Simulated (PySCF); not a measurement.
An unknown gives this computed stick spectrum. The calculation used TDDFT B3LYP/def2-SVPD, vertical, gas phase, core orbitals frozen in the response (PySCF). Geometries: PBE0-D3(BJ)/def2-SVP, one conformer each. Relativistic effects are left out although some hold elements past zinc.

| state | ν̃ (cm⁻¹) | f | main configurations (H = HOMO, L = LUMO) |
| --- | --- | --- | --- |
| S1 | 55430 | 0.0096 | H→L (96%) |
| S2 | 57160 | 0.011 | H→L+1 (87%), H-1→L (9%) |
| S3 | 57590 | 0.0048 | H-1→L+1 (91%) |
| S4 | 58350 | 0.113 | H-1→L (80%) |
| S5 | 59400 | 0.0073 | H→L+2 (89%) |
| S6 | 59750 | 0.023 | H-1→L+2 (92%) |
| S7 | 62500 | 0.065 | H-1→L+3 (96%) |
| S8 | 62590 | 0.086 | H→L+3 (88%) |
| S9 | 63180 | 0.0076 | H-2→L (92%) |
| S10 | 64780 | 0.096 | H→L+4 (85%) |

Triplets computed (Tamm–Dancoff): 6.39, 6.55, 6.93, 7.00 eV.

Orbital energies (eV): HOMO-3 -8.99, HOMO-2 -8.62, HOMO-1 -7.67, HOMO -7.61, LUMO 0.29, LUMO+1 0.35, LUMO+2 0.62.

Question: Which candidate is it? All have the formula C4H9FGe.
A. `[CH3][Ge@H]1[CH2][C@@H](F)[CH2]1`
B. `[C@@H]1([C@H](C)[GeH2][CH2]1)F`
C. `C[C@@H]1[GeH2][CH2][C@@H]1F`

Answer: A. Its S1, at 6.87 eV, is the highest among the candidates; the nearest of the others has S1 at 6.54 eV. S1 is HOMO→LUMO (96%). Löwdin shares by element: HOMO carbon 45% or more, germanium 17% (atoms not listed hold the other 38%); LUMO germanium 33%, carbon 22% or more, hydrogen 13% or more (atoms not listed hold the other 33%). At the same level the other candidates give, for their lowest levels:
- `C[C@@H]1[GeH2][CH2][C@@H]1F`: 6.49 eV (f 0.021); 6.79 eV (f 0.018); 6.91 eV (f 0.082); 7.17 eV (f 0.030); 7.31 eV (f 0.086); T1 5.83 eV; HOMO -7.49, LUMO -0.13 eV
- `C[C@@H]1[GeH2][CH2][C@H]1F`: 6.54 eV (f 0.023); 6.87 eV (f 0.026); 6.97 eV (f 0.079); 7.27 eV (f 0.051); 7.37 eV (f 0.094); T1 5.87 eV; HOMO -7.52, LUMO -0.10 eV

Without π bonds the low states are Rydberg-like; a valence basis with one diffuse set may place them up to an eV too high.

Time and hardware: 3 timed runs behind this (TDDFT B3LYP/def2-SVPD; inputs of 15 atoms) took 2.2 to 5.1 min of wall time each, on one thread of Arm Neoverse N1 or Arm Neoverse V2. The hosts were shared with other jobs.
